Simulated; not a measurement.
Question: Predict a relaxed structure of diborane mono OMe (CH8B2O), charge 0, singlet, at r2SCAN-D4/def2-SVP.

Answer: 
```xyz
12

B    -0.4077    0.9828    0.0409
O     0.2538    0.6231    1.1735
C     0.8696   -0.6381    1.3278
H    -0.9035    2.0793   -0.0062
H     0.3308    0.7746   -1.1338
B    -0.5891   -0.0888   -1.4047
H    -0.1119   -1.1940   -1.4100
H    -1.1993    0.3503   -2.3438
H    -1.3600    0.0416   -0.3783
H     0.1364   -1.4581    1.2329
H     1.6598   -0.7944    0.5726
H     1.3211   -0.6783    2.3289
```
Point group Cs (tolerance 0.1 Å). This is one stationary point.

A run of the r2SCAN-D4/def2-SVP relaxation behind this (12 atoms in its input) took 6 s on 4 threads of Intel Xeon Platinum 8559C. The host was shared with other jobs. The program was a development build.
